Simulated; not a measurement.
`C=C[SiH2]S[SiH](F)F` + NH₃ → `C=C[SiH2]N` + `F[SiH](F)S`  (ligand exchange at the Si–S bond)

Program: an electronic-structure code. Geometries: PBE0-D4/def2-TZVP. ΔE: electronic, gas phase. CCSD(T)/CBS adds triple-zeta CCSD(T) − MP2 to the extrapolated MP2 energy (def2 sets, frozen cores). This one scheme is used for every species. Functionals use def2-TZVPP. One conformer a species, not always the lowest.

`C=C[SiH2]S[SiH](F)F`:

Cartesian coordinates in Å:
```
C 1.352 -0.060 -1.570
C 0.723 0.892 -0.886
Si -1.109 0.858 -0.643
S -1.634 0.662 1.446
Si -0.378 -0.930 1.984
F -0.329 -2.032 0.841
F 1.121 -0.461 2.201
H 2.429 -0.053 -1.711
H 0.816 -0.893 -2.014
H 1.305 1.698 -0.444
H -1.684 -0.268 -1.419
H -1.763 2.136 -1.019
H -0.848 -1.548 3.233
```

NH₃:

Cartesian coordinates in Å:
```
N 0.227 -0.064 -0.154
H -0.631 -0.340 -0.616
H 0.242 -0.527 0.746
H 0.162 0.931 0.024
```

`C=C[SiH2]N`:

Z-matrix (Å, degrees):
```
Si
C 1 1.865
N 1 1.715 2 114.9
H 1 1.488 2 108.4 3 -120.8
H 1 1.488 2 108.4 3 120.8
C 2 1.330 1 123.1 3 0.1
H 2 1.091 1 118.8 3 -179.9
H 3 1.006 1 121.5 2 75.9
H 3 1.006 1 121.5 2 -76.3
H 6 1.087 2 122.6 1 180.0
H 6 1.087 2 121.2 1 -0.0
```

`F[SiH](F)S`:

```xyz
6

F    -1.549   -0.485    0.508
Si    0.021   -0.400    0.310
F     0.353   -1.433   -0.845
S     0.623    1.548   -0.209
H     0.700   -0.806    1.549
H    -0.148    1.575   -1.312
```

**Question.** Is it downhill or uphill in electronic energy at CCSD(T)/CBS, and by how much? (An estimate is asked.)

**Answer.** The calculation gave: Uphill: ΔE = +26.2 kJ/mol.

**Question.** What do these levels give: PBE-D4, r2SCAN-D4, B2PLYP, r2SCAN, SCS-MP2/def2-TZVPP, CCSD/CBS(def2)? (Best estimate.)

**Answer.** The program gave: PBE-D4 33.4, r2SCAN-D4 28.1, B2PLYP 17.4, r2SCAN 25.4, SCS-MP2/def2-TZVPP 21.8, CCSD/CBS(def2) 22.1 kJ/mol.

Largest T1 diagnostic among the species: 0.012.

In def2-TZVPP, CCSD(T) changes the Hartree–Fock value by +16.4 kJ/mol (the triples alone add +4.1 kJ/mol) and MP2 changes it by +21.1 kJ/mol. The D4 term adds +13.8 kJ/mol with B3LYP and +8.2 kJ/mol with PBE0; it sums over pairs of atoms, weighted by their polarisabilities, and B3LYP, whose exchange is more repulsive, gets the larger term.

B3LYP here is the variant with VWN-RPA as its local correlation; programs differ in this.

Wall times of runs on species here (4 to 13 atoms): PBE-D4/def2-TZVPP single point (4 runs), 1.1 to 6 s each on 2 threads, plus one NVIDIA H100 GPU for one of the runs; r2SCAN-D4/def2-TZVPP single point (4 runs), 1.4 to 12 s each on 2 threads, plus one NVIDIA H100 GPU for one of the runs; PBE0-D4/def2-TZVP relaxation (4 runs), 2.4 to 64 s each on 2 threads, plus one NVIDIA H100 GPU for one of the runs; PBE0-D4/def2-TZVP vibrational analysis (3 runs), 7.5 s to 5.3 min each on 2 threads. The processor was AMD EPYC 7R13 (where recorded). Some hosts and some GPUs were shared with other jobs. The program was a development build.
